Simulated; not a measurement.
All-electron atom: the seaborgium ion Sg12+ in [Hg] 5f8 6p5 6f1 (not the ground configuration). Method: Dirac Kohn-Sham, PBEsol, spin-unpolarised, spherical densities, finite nucleus; open shells fill j = l - 1/2 first; Fermi nuclear charge, rms radius 5.97 fm (estimated from 0.836 A^(1/3) + 0.57 fm); computed with a radial shooting solver on a logarithmic mesh with Libxc functionals.

Radial electron density D(r) = 4 pi r^2 rho(r):

r (bohr),D(r) (e/bohr)
0.0009966,51.75
0.001151,60.37
0.00134,70.60
0.00156,81.96
0.001802,93.68
0.002097,106.9
0.002422,120.0
0.00282,133.9
0.003256,146.8
0.003791,159.2
0.004413,169.7
0.005097,177.1
0.005934,181.5
0.006853,181.9
0.007978,178.7
0.009213,172.7
0.01073,164.9
0.01249,158.1
0.01442,155.0
0.01679,157.7
0.01939,166.7
0.02257,181.7
0.02607,197.3
0.03035,209.5
0.03533,211.9
0.0408,203.7
0.0475,188.4
0.05485,176.7
0.06386,176.4
0.07375,189.3
0.08585,207.2
0.09995,212.7
0.1154,197.1
0.1344,167.1
0.1552,145.7
0.1807,145.2
0.2086,158.2
0.2429,161.6
0.2828,139.5
0.3266,104.3
0.3802,74.45
0.4391,63.17
0.5111,61.38
0.5903,57.55
0.6872,47.48
0.8,35.41
0.9239,25.65
1.076,17.47
1.242,11.12
1.446,6.014
1.67,2.957
1.944,1.291
2.263,0.5362
2.614,0.2071
3.043,0.05838
3.514,0.01226
4.091,0.001470
4.725,0.0001170

D(r) has 4 maxima, at r = 0.00648, 0.0337, 0.0968, 0.232 bohr, and minima at 0.0147, 0.0594, 0.168 bohr, inside which lie 2.18, 10.67, 30.36 electrons.

The run behind this took 0.28 s of wall time on one thread (processor not recorded).
